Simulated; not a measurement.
Reaction (redistribution): `[SiH3]C[Se][SiH3]` + `F[B](Cl)[GeH3]` → `[SiH3][Se][GeH3]` + `FB(Cl)C[SiH3]`

Calculated with an electronic-structure code (gas phase, PBE0-D4/def2-TZVP geometries, no zero-point term in ΔE). CBS: MP2 limit from def2 TZ/QZ plus the TZ coupled-cluster correction, frozen cores. DFT in def2-TZVPP. B3LYP here is the variant with VWN-RPA as its local correlation; programs differ in this. For Ge, Se outer-core shells are correlated without core-valence functions, which leaves a few kJ/mol of doubt a bond. Scalar relativity is left out up to krypton. One conformer a species, not always the lowest.

(1) Is it downhill or uphill in electronic energy at CCSD(T)/CBS, and by how much? (Estimate.)

(2) What do these levels give: B3LYP-D4, ωB97X-V, ωB97M-V, r2SCAN, SCS-MP2/def2-TZVPP, HF/def2-QZVPP? (Estimate.)

Largest T1 diagnostic among the species: 0.013.

Answers

(1) Computed: Downhill: ΔE = -144.1 kJ/mol.

(2) The program gave: B3LYP-D4 -144.3, ωB97X-V -146.6, ωB97M-V -149.8, r2SCAN -151.1, SCS-MP2/def2-TZVPP -147.5, HF/def2-QZVPP -164.0 kJ/mol.

From PBE to PBE0 (25 % exact exchange), in def2-TZVPP and without D4, ΔE moves by −9.1 kJ/mol. In def2-TZVPP, CCSD(T) changes the Hartree–Fock value by +19.9 kJ/mol (the triples alone add +2.7 kJ/mol) and MP2 changes it by +13.5 kJ/mol.

Wall times of runs on species here (7 to 12 atoms): PBE0-D4/def2-TZVPP single point (4 runs), 2.2 to 4.4 s each; CCSD(T)/def2-TZVPP single point (4 runs), 69 s to 3.4 min each. They ran on 2 to 4 threads of various AMD EPYC, Arm Neoverse and Intel Xeon processors (where recorded). Some hosts were shared with other jobs. The program was a development build.
